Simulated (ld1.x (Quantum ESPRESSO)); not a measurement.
**polonium (Po): one change to an RRKJ potential, before and after**

Po, norm-conserving RRKJ (Kleinman–Bylander form), made with ld1.x (Quantum ESPRESSO) 7.5 (PBE, scalar-relativistic). Core [Xe] 4f14 5d10, reference 6s2 6p4. Waves: 6s (bound): rc 1.65 bohr; 6p (bound): rc 1.75 bohr. Local part: all-electron potential smoothed inside 1.50 bohr (lloc = -1). Core correction: none. rho0 = 0.02.

All-electron outer shells of the reference configuration (PBE, scalar-relativistic, ld1.x):

```json
{"shell": "5p", "level (eV)": "-106.19", "outermost node (bohr)": "0.47", "outermost maximum (bohr)": "0.83"}
{"shell": "5d", "level (eV)": "-33.23", "outermost node (bohr)": "0.50", "outermost maximum (bohr)": "0.99"}
{"shell": "6s", "level (eV)": "-16.91", "outermost node (bohr)": "0.96", "outermost maximum (bohr)": "1.79"}
{"shell": "6p", "level (eV)": "-5.62", "outermost node (bohr)": "1.11", "outermost maximum (bohr)": "2.30"}
```

Change: core correction a·sin(br)/r model core inside 0.96 bohr.

Cutoffs: the cutoffs (Ry, on a coarse ladder) from which the occupation-weighted sum of valence levels, in a spherical-Bessel basis at the reference potential, stays within 10 and 1 mRy of its value at 400 Ry; they do not see the model core or the augmentation charge, which bear on the density cutoff. Errors are all-electron minus pseudo energies relative to the spin-unpolarised reference configuration.

Predict the effect on cutoff, ghosts and configuration errors.

The potential gets neither clearly harder nor softer (40 Ry and 50 Ry → 40 Ry and 50 Ry); both files keep a bound ghost (d, p, s); of the 7 tests that both files solve, the error grows in 6 and shrinks in 1 by more than 15 % and 0.3 meV (median size 17.8 → 34.0 meV). A model core, the more so a compact one, raises the density cutoff, which this test does not measure.

```csv
quantity,base,changed
"cutoff, loose",40 Ry,40 Ry
"cutoff, tight",50 Ry,50 Ry
bound ghosts,"s, p, d","s, p, d"
"error for 6s2 6p3, meV [ΔE 9.21 eV]",-9.6,-17
"error for 6s2 6p2, meV [ΔE 26.20 eV]",-37,-81
"error for 6s2 6p1, meV [ΔE 51.71 eV]",-59,-226
"error for 6s1 6p5, meV [ΔE 11.46 eV]",+18,-34
"error for 6s2 6p3.5, meV [ΔE 3.69 eV]",-2.8,-4.1
"error for 6s0 6p6, meV [ΔE 23.23 eV]",+100,-140
"error for 6s2 6p4.3, meV [ΔE -1.38 eV]",+0.4,+0.1
s: phases at 1.89 bohr within 0.05 rad from the reference energy up to (Ry; the scan ends near 5),4.2,4.2
p: phases at 1.89 bohr within 0.05 rad from the reference energy up to (Ry; the scan ends near 5),0.8,0.8
```

 A true bound ghost makes a file unfit for plane-wave use even where its test errors are small: the radial tests pick states by their node count and pass the ghost by.

The phases are scanned on a grid, which can step over a narrow ghost, so a range of agreement may be shorter than given.

Cost: two timed runs behind this needed 1.3 s of wall time each, on one thread (processor not recorded).
